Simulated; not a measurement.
Results of a calculation; reference values are marked as such.
The thorium ion Th12+, configuration [Xe] 4f14 5d10.

Level of theory: Dirac Kohn-Sham, PBE, spin-unpolarised, spherical densities, point nucleus (a radial shooting solver on a logarithmic mesh with Libxc functionals).

Energy parts (hartree):
| part | energy |
|---|---|
| total | -26500.4984 |
| kinetic | 32148.7436 |
| electron-nucleus | -67609.6692 |
| Hartree | 9414.2817 |
| exchange-correlation | -453.8546 |

Orbitals (lengths in bohr, moments of r in powers of bohr):
orbital  occ.  eigenvalue (hartree)      <r>
1s1/2       2             -4042.148  0.01408
2s1/2       2             -753.8628  0.05841
2p1/2       2             -726.4691  0.04745
2p3/2       4             -600.2261  0.05741
3s1/2       2             -193.6118   0.1520
3p1/2       2             -181.2089   0.1430
3p3/2       4             -152.2889   0.1610
3d3/2       4             -132.5646   0.1390
3d5/2       6             -126.6334   0.1443
4s1/2       2             -53.34777   0.3313
4p1/2       2             -47.80481   0.3301
4p3/2       4             -40.34286   0.3661
4d3/2       4             -31.48869   0.3639
4d5/2       6             -30.10794   0.3748
4f5/2       6             -18.49638   0.3667
4f7/2       8             -18.14358   0.3721
5s1/2       2             -16.48798   0.6938
5p1/2       2             -14.36587   0.7226
5p3/2       4             -12.61842   0.7967
5d3/2       4              -9.47294   0.8834
5d5/2       6              -9.20240   0.9068

The highest occupied level is 5d5/2 at -250.41 eV. For comparison, the ionisation energy in NIST's Atomic Spectra Database is 262 eV (theoretical). In exact Kohn-Sham theory the highest level is minus the ionisation energy, but local and semilocal functionals leave it too shallow, through self-interaction and a potential that decays too fast; potentials with the right tail come closer.

The run behind this needed 0.16 s of wall time on one thread (processor not recorded).
